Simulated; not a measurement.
Ionisation ladder of lawrencium, from Lr to Lr21+. Each ion is in the ground configuration listed by NIST, and IE = E(next ion) - E(this ion). Calculated with a radial shooting solver on a logarithmic mesh with Libxc functionals: scalar-relativistic Kohn-Sham, LDA (Slater exchange, VWN5 correlation), spin-polarised, spherical densities, finite nucleus; open shells are filled with parallel spins first (spin-orbit coupling, left out, can overturn this in heavy ions); Fermi nuclear charge, rms radius 5.95 fm (estimated from 0.836 A^(1/3) + 0.57 fm).

| species | configuration | E (hartree) | IE, Delta-SCF (eV) | -e(HOMO) (eV) | HOMO | <r> HOMO (bohr) | IE, NIST (eV) | kind | error (eV) |
|---|---|---|---|---|---|---|---|---|---|
| Lr | [Rn] 5f14 7s2 7p1 | -37474.2223 | 4.091 | 2.150 | 7p up | 5.12 | 4.96 | exp. | -0.869 |
| Lr+ | [Rn] 5f14 7s2 | -37474.0719 | 14.905 | 11.742 | 7s | 3.15 | 14.54 | theory | +0.365 |
| Lr2+ | [Rn] 5f14 7s1 | -37473.5241 | 22.350 | 18.969 | 7s up | 2.96 | 21.80 | theory | +0.550 |
| Lr3+ | [Rn] 5f14 | -37472.7028 | 46.434 | 37.863 | 5f | 0.982 | 43.6 | semi-emp. | +2.834 |
| Lr4+ | [Rn] 5f13 | -37470.9964 | 64.331 | 55.125 | 5f down | 0.953 | 56 | theory | +8.331 |
| Lr5+ | [Rn] 5f12 | -37468.6323 | 83.385 | 73.629 | 5f down | 0.927 | 80 | theory | +3.385 |
| Lr6+ | [Rn] 5f11 | -37465.5679 | 103.47 | 93.220 | 5f down | 0.905 | 96 | theory | +7.5 |
| Lr7+ | [Rn] 5f10 | -37461.7656 | 124.48 | 113.79 | 5f down | 0.885 | 121 | theory | +3.5 |
| Lr8+ | [Rn] 5f9 | -37457.1911 | 146.34 | 135.24 | 5f down | 0.867 | 143 | theory | +3.3 |
| Lr9+ | [Rn] 5f8 | -37451.8131 | 169.00 | 157.07 | 6p down | 1.28 | 165 | theory | +4.0 |
| Lr10+ | [Rn] 5f7 | -37445.6025 | 198.05 | 176.18 | 6p down | 1.26 | 197 | theory | +1.1 |
| Lr11+ | [Rn] 5f6 | -37438.3242 | 222.59 | 196.35 | 6p down | 1.23 | 216 | theory | +6.6 |
| Lr12+ | [Rn] 5f5 | -37430.1442 | 247.81 | 217.06 | 6p down | 1.21 | 244 | theory | +3.8 |
| Lr13+ | [Rn] 5f4 | -37421.0375 | 172.87 | 238.29 | 6p down | 1.19 | 269 | theory | -96.1 |
| Lr14+ | [Hg] 5f8 6p1 | -37414.6845 | 259.24 | 250.30 | 6p up | 1.19 | 290 | theory | -30.8 |
| Lr15+ | [Hg] 5f8 | -37405.1575 | 292.29 | 279.36 | 5f down | 0.807 | 322 | theory | -29.7 |
| Lr16+ | [Hg] 5f7 | -37394.4162 | 325.10 | 311.65 | 5f up | 0.792 | 344 | theory | -18.9 |
| Lr17+ | [Hg] 5f6 | -37382.4688 | 352.54 | 338.79 | 5f up | 0.780 | 374 | theory | -21.5 |
| Lr18+ | [Hg] 5f5 | -37369.5131 | 380.58 | 366.55 | 5f up | 0.768 | 403 | theory | -22.4 |
| Lr19+ | [Hg] 5f4 | -37355.5270 | 409.19 | 394.88 | 5f up | 0.757 | 431 | theory | -21.8 |
| Lr20+ | [Hg] 5f3 | -37340.4894 | 438.36 | 423.79 | 5f up | 0.746 | 459 | theory | -20.6 |
| Lr21+ | [Hg] 5f2 | -37324.3798 | 468.07 | 453.24 | 5f up | 0.736 | 487 | theory | -18.9 |

Reference values: NIST Atomic Spectra Database (exp. = measured, semi-emp. = semi-empirical, theory = theoretical value adopted there). The ionisation energy per charge of the ion left behind rises most, in proportion, at Lr+ ([Rn] 5f14 7s2), from 4.091 to 7.453 eV. Open shells are spherical and high-spin; term and fine-structure splittings are not resolved. Spin-orbit splitting is averaged out at the scalar-relativistic level. Where the value falls from one ion to the next, the NIST configurations are not the lowest of this model.

Time and hardware: 23 timed runs behind this took 0.39 to 0.49 s of wall time each (median 0.41 s), on one thread (processor not recorded).
